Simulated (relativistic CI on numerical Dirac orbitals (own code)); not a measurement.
**Level scheme of Es⁷⁵⁺**

These numbers are calculated, not measured: Dirac-Coulomb-Breit CI, KLI orbitals optimised for each configuration, a model potential for QED, unscaled Slater integrals (own radial code, finite nucleus).

Configurations in the expansion (outside the closed core [Ne]): 3s2 3p6 3d6, 3s2 3p5 3d7, 3s2 3p4 3d8, 3s 3p6 3d7, 3p6 3d8, 3s 3p5 3d8, 3s2 3p6 3d5 4s, 3s2 3p6 3d5 4p, 3s2 3p4 3d7 4s, 3s2 3p6 3d5 4d, 3s2 3p5 3d6 4s, 3s2 3p4 3d7 4p, 3s2 3p6 3d5 4f, 3s2 3p4 3d7 4d, 3s2 3p5 3d6 4p, 3s2 3p6 3d4 4s2, 3s 3p5 3d7 4s, 3s2 3p5 3d6 4d, 3s 3p6 3d6 4s, 3s2 3p6 3d5 5s, 3s2 3p5 3d5 4s2, 3p6 3d7 4s, 3p6 3d7 4d, 3s 3p6 3d5 4s2. Levels of other configurations are missing.

The lowest level is 3s2 3p6 3d6 3F_4, with 43 % of that term; Hund's rules for 3s2 3p6 3d6 give 5D with J = 4, of which the calculation keeps J, while another term leads.

| No. | Configuration | Term | J | E (Ry) | % | Next component (%) | jj configuration (%) |
| --- | --- | --- | --- | --- | --- | --- | --- |
| 1 | 3s2 3p6 3d6 | 3F | 4 | 0.0000 | 43 | 23 5D | 3d5/2^2 (100) |
| 2 | 3s2 3p6 3d6 | 3P | 2 | 0.9519 | 35 | 23 3D | 3d5/2^2 (99) |
| 3 | 3s2 3p6 3d6 | 3P | 0 | 3.2105 | 59 | 32 1S | 3d5/2^2 (99) |
| 4 | 3s2 3p6 3d6 | 5D | 4 | 19.7078 | 47 | 23 3H | 3d3/2^3 3d5/2^3 (100) |
| 5 | 3s2 3p6 3d6 | 5D | 3 | 19.7419 | 52 | 31 3F | 3d3/2^3 3d5/2^3 (100) |
| 6 | 3s2 3p6 3d6 | 5D | 1 | 20.3227 | 39 | 32 3P | 3d3/2^3 3d5/2^3 (100) |
| 7 | 3s2 3p6 3d6 | 3H | 6 | 20.3935 | 62 | 38 1I | 3d3/2^3 3d5/2^3 (100) |
| 8 | 3s2 3p6 3d6 | 3G | 5 | 20.4723 | 63 | 37 3H | 3d3/2^3 3d5/2^3 (100) |
| 9 | 3s2 3p6 3d6 | 3F | 2 | 21.3779 | 46 | 28 3P | 3d3/2^3 3d5/2^3 (99) |
| 10 | 3s2 3p6 3d6 | 3D | 3 | 21.5282 | 35 | 23 3G | 3d3/2^3 3d5/2^3 (100) |
| 11 | 3s2 3p6 3d6 | 3P | 0 | 22.4346 | 52 | 42 1S | 3d3/2^3 3d5/2^3 (98) |
| 12 | 3s2 3p6 3d6 | 1G | 4 | 23.0813 | 50 | 25 3F | 3d3/2^3 3d5/2^3 (99) |
| 13 | 3s2 3p6 3d6 | 3F | 3 | 23.3098 | 59 | 35 1F | 3d3/2^3 3d5/2^3 (100) |
| 14 | 3s2 3p6 3d6 | 3P | 1 | 23.3151 | 76 | 20 3D | 3d3/2^3 3d5/2^3 (100) |
| 15 | 3s2 3p6 3d6 | 1D | 2 | 23.3651 | 31 | 25 3P | 3d3/2^3 3d5/2^3 (99) |
| 16 | 3s2 3p6 3d6 | 5D | 2 | 39.9720 | 66 | 20 3P | 3d3/2^2 3d5/2^4 (100) |
| 17 | 3s2 3p6 3d6 | 5D | 0 | 40.2418 | 67 | 30 1S | 3d3/2^2 3d5/2^4 (100) |
| 18 | 3s2 3p6 3d6 | 3H | 4 | 40.4323 | 42 | 32 3F | 3d3/2^2 3d5/2^4 (100) |
| 19 | 3s2 3p6 3d6 | 5D | 3 | 40.7956 | 39 | 18 3G | 3d3/2^2 3d5/2^4 (99) |
| 20 | 3s2 3p6 3d6 | 3H | 5 | 40.8470 | 63 | 37 3G | 3d3/2^2 3d5/2^4 (100) |
| 21 | 3s2 3p6 3d6 | 1I | 6 | 41.0734 | 62 | 38 3H | 3d3/2^2 3d5/2^4 (100) |
| 22 | 3s2 3p6 3d6 | 3F | 3 | 41.7325 | 42 | 35 3G | 3d3/2^2 3d5/2^4 (100) |
| 23 | 3s2 3p6 3d6 | 3D | 1 | 41.8765 | 51 | 37 3P | 3d3/2^2 3d5/2^4 (99) |
| 24 | 3s2 3p6 3d6 | 1G | 4 | 41.9719 | 47 | 41 3G | 3d3/2^2 3d5/2^4 (100) |
| 25 | 3s2 3p6 3d6 | 3F | 2 | 42.2363 | 35 | 31 3P | 3d3/2^2 3d5/2^4 (99) |
| 26 | 3s2 3p6 3d6 | 3F | 2 | 43.5891 | 63 | 22 3P | 3d3/2^2 3d5/2^4 (100) |
| 27 | 3s2 3p6 3d6 | 3F | 4 | 44.1160 | 63 | 33 1G | 3d3/2^2 3d5/2^4 (100) |
| 28 | 3s2 3p6 3d6 | 1D | 2 | 45.9335 | 70 | 14 3P | 3d3/2^2 3d5/2^4 (99) |
| 29 | 3s2 3p6 3d6 | 1S | 0 | 48.0058 | 76 | 23 3P | 3d3/2^2 3d5/2^4 (99) |
| 30 | 3s2 3p5 3d7 | 5G° | 6 | 54.9406 | 55 | 39 3H° | 3p3/2^3 3d5/2^3 (99) |
| 31 | 3s2 3p5 3d7 | 3G° | 5 | 56.0577 | 46 | 34 5F° | 3p3/2^3 3d5/2^3 (100) |
| 32 | 3s2 3p5 3d7 | 3P° | 0 | 56.2236 | 60 | 34 1S° | 3p3/2^3 3d5/2^3 (100) |
| 33 | 3s2 3p5 3d7 | 3D° | 3 | 56.3364 | 50 | 18 3F° | 3p3/2^3 3d5/2^3 (99) |
| 34 | 3s2 3p5 3d7 | 3P° | 2 | 57.8831 | 34 | 27 1D° | 3p3/2^3 3d5/2^3 (99) |
| 35 | 3s2 3p5 3d7 | 3F° | 4 | 57.9378 | 56 | 22 5D° | 3p3/2^3 3d5/2^3 (99) |
| 36 | 3s2 3p5 3d7 | 3P° | 2 | 59.2298 | 34 | 22 1D° | 3p3/2^3 3d5/2^3 (99) |
| 37 | 3s2 3p5 3d7 | 3F° | 4 | 59.8275 | 43 | 20 5D° | 3p3/2^3 3d5/2^3 (99) |
| 38 | 3s2 3p5 3d7 | 3D° | 3 | 60.0059 | 50 | 15 1F° | 3p3/2^3 3d5/2^3 (99) |
| 39 | 3s2 3p6 3d6 | 3P | 1 | 60.8846 | 55 | 45 5D | 3d3/2 3d5/2^5 (100) |
| 40 | 3s2 3p5 3d7 | 3D° | 3 | 61.2288 | 40 | 18 1F° | 3p3/2^3 3d5/2^3 (99) |
| 41 | 3s2 3p5 3d7 | 1P° | 1 | 61.3752 | 30 | 25 3D° | 3p3/2^3 3d5/2^3 (99) |
| 42 | 3s2 3p6 3d6 | 1G | 4 | 62.0180 | 32 | 25 3F | 3d3/2 3d5/2^5 (100) |
| 43 | 3s2 3p6 3d6 | 1D | 2 | 62.7367 | 25 | 25 3P | 3d3/2 3d5/2^5 (99) |
| 44 | 3s2 3p5 3d7 | 3P° | 1 | 62.7819 | 33 | 28 1P° | 3p3/2^3 3d5/2^3 (98) |
| 45 | 3s2 3p6 3d6 | 3F | 3 | 63.0042 | 35 | 22 1F | 3d3/2 3d5/2^5 (100) |

Energies count from the lowest computed level; ° marks odd parity. Filled j subshells are mostly left out of the jj labels.

The mean weight of the leading LS term, summed over parents, in these 45 levels is 49 %, and that of the leading jj configuration (from the same eigenvectors) 99 %, so jj coupling describes them better and the LS labels are nominal.

At this charge energies of transitions that change n are usually good to better than 1 %, and those within a shell (Δn = 0) to a few per cent.

LS names give the leading component of a level, which can be under half, so a name can repeat, a term be missing and a line seem to break the LS rules.

Timing: the calculation behind this took 17 s of wall time on one thread (processor not recorded).
